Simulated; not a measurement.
Nb XIX, configuration [Ne] 3s1.75 3p6 3d5.25 (fractional occupations, a model configuration).

Calculated with a radial shooting solver on a logarithmic mesh with Libxc functionals: scalar-relativistic Kohn-Sham, r2SCAN, spin-polarised, spherical densities, finite nucleus; open shells are filled with parallel spins first (spin-orbit coupling, left out, can overturn this in heavy ions); meta-GGA in the generalised Kohn-Sham scheme; Fermi nuclear charge, rms radius 4.324 fm.

Energy parts (Ry):
total: -7306.98542
kinetic: 7533.97731
electron-nucleus: -16595.15699
Hartree: 1954.67483
exchange-correlation: -200.48057

Orbitals (lengths in bohr, moments of r in powers of bohr; r(90%) holds 90 % of the orbital's charge):
\begin{tabular}{lrrrr}
orbital & occ. & eigenvalue (Ry) & r(90%) & <1/r> \\ \hline
1s up & 1 & -1429.597 & 0.0647 & 42.39 \\
1s down & 1 & -1429.572 & 0.0647 & 42.39 \\
2s up & 1 & -238.5663 & 0.243 & 9.563 \\
2s down & 1 & -237.5883 & 0.242 & 9.591 \\
2p up & 3 & -217.6193 & 0.224 & 9.288 \\
2p down & 3 & -216.8880 & 0.223 & 9.312 \\
3s up & 1 & -71.50017 & 0.610 & 3.490 \\
3s down & 0.75 & -70.28039 & 0.614 & 3.452 \\
3p up & 3 & -64.57745 & 0.615 & 3.349 \\
3p down & 3 & -63.30408 & 0.620 & 3.312 \\
3d up & 5 & -53.96083 & 0.592 & 3.160 \\
3d down & 0.25 & -52.45974 & 0.600 & 3.134 \\
4s up & 0 & -31.82146 & 1.23 & 1.647 \\
4s down & 0 & -31.23036 & 1.24 & 1.627 \\
4p up & 0 & -29.30049 & 1.27 & 1.574 \\
4p down & 0 & -28.71628 & 1.29 & 1.552 \\
\end{tabular}

The highest occupied level is 3d down at -713.75 eV. The spin density at the nucleus is 196.0 e/bohr^3 (1s 1.7, 2s -23.9, 3s 218.3). Summed over all electrons, <r^2> = 2.629 bohr^2, which gives a Langevin (diamagnetic) susceptibility term of -2.08 x 10^-6 cm^3/mol.

Cost: the calculation behind this took 0.1 s on one thread (processor not recorded).
